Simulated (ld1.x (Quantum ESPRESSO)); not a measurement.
Building the TM potential for Be (PBEsol, scalar-relativistic).

ld1.x (Quantum ESPRESSO) 7.5 was run on this input:

```
&input
   title='Be', zed=4., rel=1, dft='PBESOL', iswitch=3,
   config='[He] 2s2 2p0 3d-2',
   nld=3, rlderiv=3.80, eminld=-10.0, emaxld=5.0, deld=0.04
 /
 &inputp
   pseudotype=2, tm=.true., lloc=0,
   nlcc=.false.,
   file_pseudopw='Be.UPF', file_wfcaegen='ae.wfc', file_wfcncgen='nc.wfc', file_beta='beta', file_chi='chi'
 /
3
2P  2  1   0.00   0.00  3.50  3.50  0.0
3D  3  2  -2.00  -0.15  3.20  3.20  0.0
1S  1  0   2.00   0.00  0.50  0.50  0.0
 &test
   configts(1)='1s2 2s2 2p0'
 /
```

Command:

```bash
ld1.x < Be.in > Be.out
```

The program printed (shortened: banner, matrices, multipoles, cross overlaps and the repeated all-electron block are left out):

```
Program LD1 v.7.5
     --------------------------- All-electron run ----------------------------

     Be
     scalar relativistic calculation

     atomic number is  4.00
     dft =PBESOL   lsd =0 sic =0 latt =0  beta=0.20 tr2=1.0E-14
     Exchange-correlation= PBESOL
                           (   1   4  10   8   0   0   0)
     mesh =1041 r(mesh) = 100.85720 a.u. xmin = -7.00 dx = 0.01250
     1 Ry =  13.60569312 eV, c = 137.03599908

     n l     nl                  e(Ry)          e(Ha)          e(eV)
     1 0     1S 1( 2.00)        -7.7507        -3.8754      -105.4541
     2 0     2S 1( 2.00)        -0.4074        -0.2037        -5.5432
     2 1     2P 1( 0.00)        -0.1447        -0.0723        -1.9683

     final scf error:  1.3E-15 reached in  21 iterations

     Etot =     -29.070470 Ry,     -14.535235 Ha,    -395.523897 eV

     Ekin =      28.910303 Ry,      14.455152 Ha,     393.344715 eV
     Encl =     -67.039560 Ry,     -33.519780 Ha,    -912.119683 eV
     Eh   =      14.283620 Ry,       7.141810 Ha,     194.338551 eV
     Exc  =      -5.224833 Ry,      -2.612417 Ha,     -71.087479 eV

     normalization and overlap integrals

     s(1S/1S) =  1.000000  <r> =   0.4221  <r2> =    0.2430  r(max) =   0.2661
     s(2S/2S) =  1.000000  <r> =   2.6150  <r2> =    8.2082  r(max) =   2.0415
     s(2P/2P) =  1.000000  <r> =   3.2244  <r2> =   13.2688  r(max) =   2.3134

     ------------------------ End of All-electron run ------------------------

     --------------------- Generating NC pseudopotential ---------------------

      Generating local pot.: lloc=0, matching radius rcloc =   0.5000

      Wfc   2P  rcut= 3.539  Using Troullier-Martins method

      Wfc   3D  rcut= 3.202  Using Troullier-Martins method

     ------------------- End of pseudopotential generation -------------------

     Computing logarithmic derivative in   3.79041
     Computing logarithmic derivative in   3.79041
     Computing the partial wave expansion
       no projector for channel:   0
     R is outside the sphere for l=    1 j= 0.00
     R is outside the sphere for l=    2 j= 0.00

     ---------------------- Testing the pseudopotential ----------------------

     Be
     scalar relativistic calculation

     atomic number is  4.00   valence charge is  4.00
     dft =PBESOL   lsd =0 sic =0 latt =0  beta=0.20 tr2=1.0E-14
     mesh =1041 r(mesh) = 100.85720 xmin = -7.00 dx = 0.01250

     n l     nl             e AE (Ry)        e PS (Ry)    De AE-PS (Ry)
     1 0     1S   1( 2.00)       -7.75073       -7.75089        0.00015
     2 0     2S   1( 2.00)       -0.40742       -0.40513       -0.00229
     2 1     2P   1( 0.00)       -0.14467       -0.14467        0.00000

     eps = 8.7E-15  iter = 19

     Etot =     -29.070470 Ry,     -14.535235 Ha,    -395.523897 eV
     Etotps =   -28.938198 Ry,     -14.469099 Ha,    -393.724236 eV

     Ekin =      26.470015 Ry,      13.235008 Ha,     360.142904 eV
     Encl =     -64.397387 Ry,     -32.198694 Ha,    -876.171087 eV
     Ehrt =      14.135337 Ry,       7.067669 Ha,     192.321062 eV
     Ecxc =      -5.146163 Ry,      -2.573082 Ha,     -70.017115 eV

     ---------------------- End of pseudopotential test ----------------------
```

Generation and configuration tests took about 0.74 s on one core of a shared server CPU.

Transferability test of the new file with ld1.x, input:

```
&input
   title='Be', zed=4., rel=1, dft='PBESOL', iswitch=2,
   config='[He] 2s2 2p0 3d-2'
 /
 &test
   file_pseudo='Be.UPF', nconf=8,
   configts(1)='1s2 2s2 2p0',
   configts(2)='1s2 2s1 2p0',
   configts(3)='1s2 2s0 2p0',
   configts(4)='1s2 2s1.5 2p0',
   configts(5)='1s2 2s0 2p2',
   configts(6)='1s1 2s2 2p0',
   configts(7)='1s2 2s1 2p1',
   configts(8)='1s2 2s0 2p1'
 /
```

```bash
ld1.x < Be.test.in > Be.test.out
```

Pseudopotential blocks of its output, shortened (energy terms left out; the distinct warnings before each block abridged to one line each):

```
     ---------------------- Testing the pseudopotential ----------------------

     n l     nl             e AE (Ry)        e PS (Ry)    De AE-PS (Ry)
     1 0     1S   1( 2.00)       -7.75073       -7.75089        0.00015
     2 0     2S   1( 2.00)       -0.40742       -0.40513       -0.00229
     2 1     2P   1( 0.00)       -0.14467       -0.14467        0.00000

     eps = 2.3E-15  iter = 20

     Etot =     -29.070470 Ry,     -14.535235 Ha,    -395.523897 eV
     Etotps =   -28.938197 Ry,     -14.469099 Ha,    -393.724234 eV

     ---------------------- End of pseudopotential test ----------------------

          ---------------------- Testing the pseudopotential ----------------------

     n l     nl             e AE (Ry)        e PS (Ry)    De AE-PS (Ry)
     1 0     1S   1( 2.00)       -8.59722       -8.59315       -0.00407
     2 0     2S   1( 1.00)       -0.99787       -0.99352       -0.00436
     2 1     2P   1( 0.00)       -0.70944       -0.71199        0.00254

     eps = 6.3E-15  iter = 16

     Etot =     -28.375343 Ry,     -14.187671 Ha,    -386.066204 eV
     Etotps =   -28.246341 Ry,     -14.123171 Ha,    -384.311053 eV
     dEtot_ae =       0.695128 Ry
     dEtot_ps =       0.691856 Ry,   Delta E=       0.003272 Ry

     ---------------------- End of pseudopotential test ----------------------

          Warning: n=2, l=1 expected 0 nodes, found 1
     ---------------------- Testing the pseudopotential ----------------------

     n l     nl             e AE (Ry)        e PS (Ry)    De AE-PS (Ry)
     1 0     1S   1( 2.00)       -9.65710       -9.64607       -0.01104  !
     2 0     2S   1( 0.00)       -1.52086       -1.51282       -0.00804  !
     2 1     2P   1( 0.00)       -1.25823       -1.25823        0.00000

     eps = 9.5E-15  iter = 15

     Etot =     -27.072517 Ry,     -13.536259 Ha,    -368.340363 eV
     Etotps =   -26.949293 Ry,     -13.474646 Ha,    -366.663805 eV
     dEtot_ae =       1.997953 Ry
     dEtot_ps =       1.988905 Ry,   Delta E=       0.009048 Ry

     ---------------------- End of pseudopotential test ----------------------

          ---------------------- Testing the pseudopotential ----------------------

     n l     nl             e AE (Ry)        e PS (Ry)    De AE-PS (Ry)
     1 0     1S   1( 2.00)       -8.14391       -8.14223       -0.00169
     2 0     2S   1( 1.50)       -0.69132       -0.68807       -0.00325
     2 1     2P   1( 0.00)       -0.41076       -0.40857       -0.00219

     eps = 7.7E-15  iter = 22

     Etot =     -28.796960 Ry,     -14.398480 Ha,    -391.802605 eV
     Etotps =   -28.666067 Ry,     -14.333033 Ha,    -390.021704 eV
     dEtot_ae =       0.273510 Ry
     dEtot_ps =       0.272131 Ry,   Delta E=       0.001379 Ry

     ---------------------- End of pseudopotential test ----------------------

          ---------------------- Testing the pseudopotential ----------------------

     n l     nl             e AE (Ry)        e PS (Ry)    De AE-PS (Ry)
     1 0     1S   1( 2.00)       -7.94643       -7.94021       -0.00621  !
     2 0     2S   1( 0.00)       -0.48015       -0.47761       -0.00254
     2 1     2P   1( 2.00)       -0.21388       -0.21256       -0.00132

     eps = 4.6E-15  iter = 15

     Etot =     -28.540426 Ry,     -14.270213 Ha,    -388.312281 eV
     Etotps =   -28.410149 Ry,     -14.205075 Ha,    -386.539775 eV
     dEtot_ae =       0.530044 Ry
     dEtot_ps =       0.528048 Ry,   Delta E=       0.001996 Ry

     ---------------------- End of pseudopotential test ----------------------

          ---------------------- Testing the pseudopotential ----------------------

     n l     nl             e AE (Ry)        e PS (Ry)    De AE-PS (Ry)
     1 0     1S   1( 1.00)      -11.04260      -11.01764       -0.02496  !
     2 0     2S   1( 2.00)       -1.31584       -1.30738       -0.00847  !
     2 1     2P   1( 0.00)       -1.02508       -1.02508        0.00000

     eps = 5.0E-15  iter = 14

     Etot =     -19.709055 Ry,      -9.854528 Ha,    -268.155354 eV
     Etotps =   -19.586692 Ry,      -9.793346 Ha,    -266.490527 eV
     dEtot_ae =       9.361415 Ry
     dEtot_ps =       9.351505 Ry,   Delta E=       0.009910 Ry

     ---------------------- End of pseudopotential test ----------------------

          ---------------------- Testing the pseudopotential ----------------------

     n l     nl             e AE (Ry)        e PS (Ry)    De AE-PS (Ry)
     1 0     1S   1( 2.00)       -7.85583       -7.86822        0.01239  !
     2 0     2S   1( 1.00)       -0.44872       -0.44777       -0.00096
     2 1     2P   1( 1.00)       -0.18343       -0.18310       -0.00032

     eps = 4.4E-15  iter = 27

     Etot =     -28.806316 Ry,     -14.403158 Ha,    -391.929901 eV
     Etotps =   -28.675409 Ry,     -14.337704 Ha,    -390.148812 eV
     dEtot_ae =       0.264154 Ry
     dEtot_ps =       0.262789 Ry,   Delta E=       0.001365 Ry

     ---------------------- End of pseudopotential test ----------------------

          ---------------------- Testing the pseudopotential ----------------------

     n l     nl             e AE (Ry)        e PS (Ry)    De AE-PS (Ry)
     1 0     1S   1( 2.00)       -8.63860       -8.46154       -0.17706  !
     2 0     2S   1( 0.00)       -1.00310       -0.95552       -0.04758  !
     2 1     2P   1( 1.00)       -0.71740       -0.68390       -0.03351  !

     eps = 5.9E-15  iter = 20

     Etot =     -28.088202 Ry,     -14.044101 Ha,    -382.159458 eV
     Etotps =   -27.968897 Ry,     -13.984448 Ha,    -380.536224 eV
     dEtot_ae =       0.982268 Ry
     dEtot_ps =       0.969301 Ry,   Delta E=       0.012967 Ry

     ---------------------- End of pseudopotential test ----------------------
```
